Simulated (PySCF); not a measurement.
A PySCF script (with the pyscf-properties extension) for the NMR shieldings of `COC(=O)P1C[C@H]1C`, C5H9O2P, on a GFN2-xTB geometry:

```python
import basis_set_exchange as bse
import numpy as np
from pyscf import gto, dft
from pyscf.prop import nmr

atoms = """
C     3.432627   -0.634886   -0.385671
O     2.232367    0.007674   -0.802873
C     1.192457   -0.059867    0.021935
O     1.178061   -0.620712    1.085773
P    -0.198712    0.864162   -0.772813
C    -1.135430    1.200223    0.795475
C    -1.567392   -0.052337    0.115401
C    -2.919212   -0.113178   -0.544932
H     3.259734   -1.704208   -0.249144
H     4.160954   -0.461896   -1.173265
H     3.777726   -0.208068    0.558080
H    -0.574885    1.112613    1.716879
H    -1.805517    2.048567    0.752657
H    -1.250237   -0.978233    0.586450
H    -3.684547   -0.328682    0.200631
H    -2.948457   -0.895799   -1.300520
H    -3.156534    0.836657   -1.020175
"""
names = dict.fromkeys(["C", "O", "P", "H"], "pcSseg-1")
basis = {el: gto.basis.parse(bse.get_basis(n, elements=[el], fmt="nwchem")) for el, n in names.items()}
mol = gto.M(atom=atoms, basis=basis, charge=0, verbose=0)
mf = dft.RKS(mol, xc="PBE0")
mf.grids.level = 2
mf.grids.alignment = dft.numint.BLKSIZE   # the property module wants whole blocks of grid points
mf.conv_tol = 1e-9
mf.kernel()

calc = nmr.RKS(mf)   # GIAO
C = mf.mo_coeff
Co = C[:, mf.mo_occ > 0]
resp = mf.gen_response(singlet=True, hermi=2)
def vind(x):   # induced exchange potential for any number of trial vectors
    d = np.einsum("pi,xij,qj->xpq", C, 2 * x.reshape(-1, C.shape[1], Co.shape[1]), Co, optimize=True)
    return np.einsum("xpq,pi,qj->xij", resp(d - d.transpose(0, 2, 1)), C, Co, optimize=True).ravel()
mo1, _ = nmr.rhf.solve_mo1(calc, with_cphf=vind)
sigma = calc.kernel(mo1)
for i, s in enumerate(sigma):   # ppm
    print("%2d %-2s %9.2f" % (i, mol.atom_pure_symbol(i), np.trace(s) / 3))
```

Question: What are the results?

Answer: 
```
 0 C     132.82
 1 O     126.13
 2 C      -2.99
 3 O    -103.76
 4 P     572.03
 5 C     161.99
 6 C     157.80
 7 C     166.54
 8 H      27.84
 9 H      27.98
10 H      27.84
11 H      30.05
12 H      30.85
13 H      29.84
14 H      29.92
15 H      29.82
16 H      31.41
```

These numbers come from an equivalent density-fitted implementation of the same equations, which agrees with the script to about 0.01 ppm for H and up to a few tenths of a ppm for heavy atoms, so last digits may differ.

Size and cost of the density-fitted run: 188 basis functions, 63 s wall time on 1 thread of an Arm Neoverse N1, shared host; peak memory 0.83 GiB.
